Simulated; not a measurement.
Trial structure: Sn2Br2, start arrangement: both ligands on one centre, atom Sn1.

```xyz
4

Sn     0.0000     0.0000    -0.0475
Sn     0.0000     0.0000     2.7325
Br     2.2430     0.0000    -1.3425
Br    -2.2430     0.0000    -1.3425
```
Charge 0, spin multiplicity 1.

Method: PBE0-D3(BJ)/def2-TZVP with def2 ECPs, restricted.

After 5 energy evaluations the energy has fallen by 4.79 kcal/mol and the network of the start is kept, and the end is planar, 3 bonds (2 Br with 1 neighbour, 1 Sn with 1 neighbour, 1 Sn with 3 neighbours). The end point (C2v): minimum.

Final geometry:
```xyz
4

Sn     0.0000     0.0000     0.0811
Sn     0.0000     0.0000     2.7817
Br     1.9760     0.0000    -1.4314
Br    -1.9760     0.0000    -1.4314
```

Another start of this set ends 37.7 kcal/mol lower at this level (three-dimensional, 5 bonds (2 Br with 2 neighbours, 2 Sn with 3 neighbours); C2v). Spin–orbit coupling is left out, which matters for heavy atoms. Bonds are judged by distance (1.2 times the sum of covalent radii, 1.32 for bridging hydrogen, 1.5 where pieces are held stiffly; atoms across a flat four-ring of two O, N, S or halogen bridges, and doubly bridged s-block atoms, are not joined).
